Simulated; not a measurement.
Reactions of `N[SiH](F)S`.

Program: an electronic-structure code. Geometries: PBE0-D4/def2-TZVP. ΔE: electronic, gas phase. CBS: MP2 limit from def2 TZ/QZ plus the TZ coupled-cluster correction, frozen cores. This one scheme is used for every species. DFT in def2-TZVPP. Elements past krypton have def2 core potentials. For I outer-core shells are correlated without core-valence functions, which leaves a few kJ/mol of doubt a bond. Each species was taken in one conformer, which may not be the lowest.

```json
{"reaction": "`N[SiH](F)S` + HI → `F[SiH](S)I` + NH₃", "B2PLYP (eV)": "-0.07", "HF/CBS(def2) (eV)": "0.01", "PBE-D4 (eV)": "-0.20", "CCSD(T)/CBS(def2) (eV)": "-0.15"}
{"reaction": "`N[SiH](F)S` + `N[SiH](N)O` → `N[Si@H](O)N[Si@@H](N)F` + H₂S", "B2PLYP (eV)": "-0.20", "HF/CBS(def2) (eV)": "-0.18", "PBE-D4 (eV)": "-0.17", "CCSD(T)/CBS(def2) (eV)": "-0.22"}
{"reaction": "`N[SiH](F)S` + `CBO` → `CBO[SiH](N)F` + H₂S", "B2PLYP (eV)": "-0.46", "HF/CBS(def2) (eV)": "-0.66", "PBE-D4 (eV)": "-0.27", "CCSD(T)/CBS(def2) (eV)": "-0.45"}
{"reaction": "`N[SiH](F)S` + `N[SiH2]N` → `N[SiH2]N[SiH](N)F` + H₂S", "B2PLYP (eV)": "-0.16", "HF/CBS(def2) (eV)": "-0.18", "PBE-D4 (eV)": "-0.10", "CCSD(T)/CBS(def2) (eV)": "-0.19"}
{"reaction": "`N[SiH](F)S` + fluoromethane → `FC[SiH](F)S` + NH₃", "B2PLYP (eV)": "0.94", "HF/CBS(def2) (eV)": "1.09", "PBE-D4 (eV)": "0.81", "CCSD(T)/CBS(def2) (eV)": "0.92"}
{"reaction": "`N[SiH](F)S` + `CCl` → `N[SiH](S)CCl` + H–F", "B2PLYP (eV)": "1.70", "HF/CBS(def2) (eV)": "1.95", "PBE-D4 (eV)": "1.47", "CCSD(T)/CBS(def2) (eV)": "1.55"}
```

Largest T1 diagnostic: 0.012, for `CBO`.

Wall-clock times of runs on species here (2 to 15 atoms): PBE-D4/def2-TZVPP single point (16 runs), 0.2 to 3.5 s each on 2 to 4 threads, plus one NVIDIA H100 GPU for 3 of the runs; PBE0-D4/def2-TZVP vibrational analysis (12 runs), 1.2 s to 2.7 min each on 2 to 4 threads. They ran on AMD EPYC 7R13 or Arm Neoverse V2 (where recorded). Some hosts and some GPUs were shared, so the times are rough. The program was a development build.
